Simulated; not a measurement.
Question: Isoelectronic series with 2 electrons, all held in the configuration [He], which need not be the ground one along the series. All-electron calculation, Dirac Kohn-Sham, PBEsol, spin-unpolarised, spherical densities, finite nucleus; Fermi nuclear charge, rms radius of each element as measured or else 0.836 A^(1/3) + 0.57 fm. Program: a radial shooting solver on a logarithmic mesh with Libxc functionals. Total energies (hartree) and orbital eigenvalues (eV):

| ion | E (hartree) | 1s1/2 |
|---|---|---|
| He | -2.85786 | -15.4990 |
| Ne8+ | -93.67041 | -1133.245 |
| Ar16+ | -313.57112 | -4006.199 |
| Fe24+ | -664.89151 | -8665.167 |
| Se32+ | -1151.45055 | -15161.07 |
| Mo40+ | -1778.77588 | -23567.93 |
| Sn48+ | -2554.43259 | -33987.27 |
| Ce56+ | -3488.5174 | -46554.72 |
| W72+ | -5889.7182 | -78910.18 |
| Pb80+ | -7398.3644 | -99256.37 |
| Th88+ | -9152.2513 | -122917.3 |
| Cf96+ | -11197.4772 | -150511.6 |
| Sg104+ | -13598.1176 | -182898.7 |
| Fl112+ | -16449.7210 | -221358.3 |

Estimate the row of Dy64+.

Answer: E (hartree) -4594.3495; 1s1/2 -61449.32.

Time and hardware: 15 timed runs behind this needed 0.02 to 2.6 s of wall time each (median 0.02 s), on one thread of Arm Neoverse V2. The hosts were shared with other jobs, which can slow a run.
